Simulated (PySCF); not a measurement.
Work out the structure from these simulated measurements.

Formula: C4H11ClSi2.

* Triplet: lowest triplet excitation (Tamm–Dancoff): 5.96 eV [TDA PBE0/def2-SVPD]
* UV, strongest line: among the 6 lowest singlet transitions: S5 at 7.17 eV (173 nm, f = 0.025) [TDDFT PBE0/def2-SVPD]
* UV, first state: lowest singlet excitation: 6.55 eV (189 nm, f = 0.001) [TDDFT PBE0/def2-SVPD]
* Rotational structure: rotational constants A, B, C: 2.765, 0.829, 0.756 GHz [GFN2-xTB]
* NMR, other nuclei: isotropic shieldings of nuclei other than C and H, by class: 358 (1 Si), 359 (1 Si), 947 (1 Cl) ppm [GIAO PBE0/pcSseg-1]
* 13C NMR: chemical shifts (computed TMS as zero) by class: 34.4 (1 C), 0.7 (2 C), 0.2 (1 C) ppm [GIAO PBE0/pcSseg-1]
* Polarisability: 111.3 au [PBE0/def2-SVPD]
* Dipole: 1.80 D [PBE0/def2-SVPD]

Electronic properties: PySCF, gas phase, density fitting. Levels stand in brackets. Geometry: GFN2-xTB, one conformer, isolated molecule. NMR values are class means; diastereotopic atoms form classes of their own.

Question: Propose a structure and show how it fits.

Answer: Numbering: `[CH3:1][Si@H:2]1[CH2:3][Si@H:4]([CH2:5][Cl:6])[CH2:7]1`. Its formula, C4H11ClSi2, gives 1 degree of unsaturation: 1 ring and 0 π bonds in the structure found. 4 carbons fall into 3 classes; from least to most shielded: sp3 C–Cl carbon [C5] (34.4 ppm), ring sp3 carbon bound to silicon [C3/C7] (0.7 ppm, 2 C), Si-methyl carbon [C1] (0.2 ppm). The other shieldings belong to: 358 ppm, SiH silicon [Si4]; 359 ppm, SiH silicon [Si2]; 947 ppm, alkyl chlorine [Cl6]. The optimised geometry has point group Cs and is an asymmetric top. Structure: `C[Si@H]1C[Si@H](CCl)C1`. Computed isomers that give other values at the same levels: `[SiH3]C[SiH2]C/C=C\Cl` (13C chemical shifts (computed TMS as zero) by class: 137.3 (1 C), 128.6 (1 C), 16.3 (1 C), -15.4 (1 C) ppm); `C[Si@@H]1[SiH2]CC[C@H]1Cl` (rotational constant A: 1.683 GHz; this holds for the one conformer computed); `C=CC[SiH2][SiH2]CCl` (13C chemical shifts (computed TMS as zero) by class: 147.0 (1 C), 118.8 (1 C), 31.3 (1 C), 22.2 (1 C) ppm). The assignments are read from this structure; whether some other isomer fits the data as well wasn't checked.

The values belong to the conformer `[CH3:1][Si@H:2]1[CH2:3][Si@H:4]([CH2:5][Cl:6])[CH2:7]1`: C3–Si4–C5–Cl6 -50°.

Timing: 5 timed runs behind this (inputs of 18 atoms) took 31 s to 2.1 min of wall time each (median 62 s), on one thread of various AMD EPYC and Intel Xeon processors (where recorded). Among them: PBE0/pcSseg-1 NMR shielding (3 runs), 31 to 62 s each; TDDFT PBE0/def2-SVPD, 78 s. Each time covers all that its run computed. Some hosts were shared with other jobs, which can slow a run.
